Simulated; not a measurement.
Results of a calculation; reference values are marked as such.
Rf3+, 101 electrons, occupied as [Rn] 5f13 6d1 7s1 (not the ground configuration). Code: a radial shooting solver on a logarithmic mesh with Libxc functionals. Model: Dirac Kohn-Sham, PBE, spin-unpolarised, spherical densities, point nucleus; open shells fill j = l - 1/2 first. Some entries of the table are withheld. Estimate them.

| orbital | occ. | eigenvalue (eV) | <r> (bohr) | <1/r> (bohr^-1) |
|---|---|---|---|---|
| 1s1/2 | 2 | -157819.8 | 0.01119 | 158.3 |
| 2s1/2 | 2 | -30988.97 | 0.04609 | 41.24 |
| 2p1/2 | 2 | -29965.38 | 0.03659 | 40.98 |
| 2p3/2 | 4 | -22754.97 | 0.04864 | 26.31 |
| 3s1/2 | 2 | -8140.662 | 0.1211 | (1) |
| 3p1/2 | 2 | -7681.879 | (2) | 14.52 |
| 3p3/2 | 4 | -5967.571 | (3) | 10.61 |
| 3d3/2 | 4 | -5290.633 | 0.1151 | 10.51 |
| 3d5/2 | 6 | -4973.286 | 0.1211 | 9.847 |
| 4s1/2 | 2 | -2243.667 | (4) | 6.268 |
| 4p1/2 | 2 | -2031.087 | 0.2574 | 6.135 |
| 4p3/2 | 4 | -1557.521 | 0.2977 | 4.802 |
| 4d3/2 | 4 | -1236.007 | 0.2904 | 4.632 |
| 4d5/2 | 6 | -1154.357 | 0.3016 | 4.396 |
| 4f5/2 | 6 | -730.8671 | 0.2826 | 4.168 |
| 4f7/2 | 8 | -707.6658 | 0.2879 | 4.080 |
| 5s1/2 | 2 | -557.9952 | 0.5248 | 2.861 |
| 5p1/2 | 2 | -468.6612 | 0.5387 | 2.740 |
| 5p3/2 | 4 | -341.6172 | 0.6217 | 2.225 |
| 5d3/2 | 4 | -214.2922 | (5) | 2.010 |
| 5d5/2 | 6 | -195.7377 | (6) | 1.914 |
| 6s1/2 | 2 | -109.7214 | 1.128 | 1.212 |
| 6p1/2 | 2 | -81.5238 | 1.235 | 1.091 |
| 6p3/2 | 4 | -59.5997 | 1.479 | 0.8754 |
| 5f5/2 | 6 | -52.5030 | 0.9038 | 1.455 |
| 5f7/2 | 7 | -49.3897 | 0.9288 | 1.415 |
| 6d3/2 | 1 | -29.4064 | 1.998 | 0.6345 |
| 7s1/2 | 1 | -28.9653 | 2.650 | 0.4818 |
| 6d5/2 | 0 | -27.7394 | 2.099 | 0.6006 |

Answer. 
(1) 3s1/2 <1/r> (bohr^-1): 14.67
(2) 3p1/2 <r> (bohr): 0.1129
(3) 3p3/2 <r> (bohr): 0.1344
(4) 4s1/2 <r> (bohr): 0.2607
(5) 5d3/2 <r> (bohr): 0.6717
(6) 5d5/2 <r> (bohr): 0.6989

Cost: the run behind this took 0.23 s of wall time on one thread (processor not recorded).
